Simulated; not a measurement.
Correlation energies from several functionals, in hartree. Species: Rb [Kr] 5s1; Hg [Hg]; No [Rn] 5f14 7s2. Calculated with a radial shooting solver on a logarithmic mesh with Libxc functionals: non-relativistic Kohn-Sham, PBE, spin-polarised, spherical densities, point nucleus. Every spin shell is full or empty, so the densities are truly spherical. Functionals are evaluated on that one density, not self-consistently.

| functional | Rb | Hg | No |
|---|---|---|---|
| PW92 | -3.3448 | -8.3220 | -10.973 |
| PZ | -3.3428 | -8.3288 | -10.987 |
| Chachiyo | -3.2971 | -8.2303 | -10.863 |
| PBEsol | -2.0551 | -5.4878 | -7.3622 |
| LYP | -1.7827 | -4.3443 | -5.6506 |
| PW91 | -1.9509 | -5.2576 | -7.0723 |
| TPSS | -1.8008 | -4.9011 | -6.6121 |
| SCAN | -1.7982 | -4.9442 | -6.6891 |
| r2SCAN | -1.8132 | -4.9599 | -6.6953 |
| Tao-Mo | -1.7194 | -4.7931 | -6.4960 |

Time and hardware: 3 timed runs behind this took 0.17 to 0.29 s of wall time each, on one thread (processor not recorded).
